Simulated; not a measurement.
A geometry optimisation was started from the structure below. [Mo(O)3]+ (intended: bonds Mo1–O2, Mo1–O3, Mo1–O4), bond Mo1-O3 stretched by 1.4 A.

```xyz
4

Mo     0.0160    -0.2807     0.2084
O     -1.1132    -1.4741     0.0717
O     -0.1231     2.1645    -1.6070
O      1.2204    -0.4097     1.3268
```
Charge +1, spin multiplicity 2.

Does this structure survive relaxation with B3LYP (VWN5)-D3(BJ)/def2-TZVP with def2 ECPs, unrestricted as run, and what comes out?

After 10 energy evaluations the energy has fallen by 74.9 kcal/mol and the intended bonds are there. Against the start: Newly counted as bonds: Mo1–O3 (3.05 → 1.84 Å). The end point (Cs): minimum.

Final geometry:
```xyz
4

Mo    -0.2898     0.1869     0.3804
O     -0.9619    -1.2104    -0.2314
O      0.0252     1.2355    -1.0947
O      1.2266    -0.2121     0.9456
```

At the end point <S²> = 0.77. The run left the plane of its flat start without a push: numerical noise or an electronic solution of lower symmetry broke it. Spin–orbit coupling is left out, which matters for heavy atoms. The multiplicity was held at 2; other spin states were not compared, and one may lie lower. Bonds are judged by distance (1.2 times the sum of covalent radii, 1.32 for bridging hydrogen, 1.5 where pieces are held stiffly; atoms across a flat four-ring of two O, N, S or halogen bridges, and doubly bridged s-block atoms, are not joined).
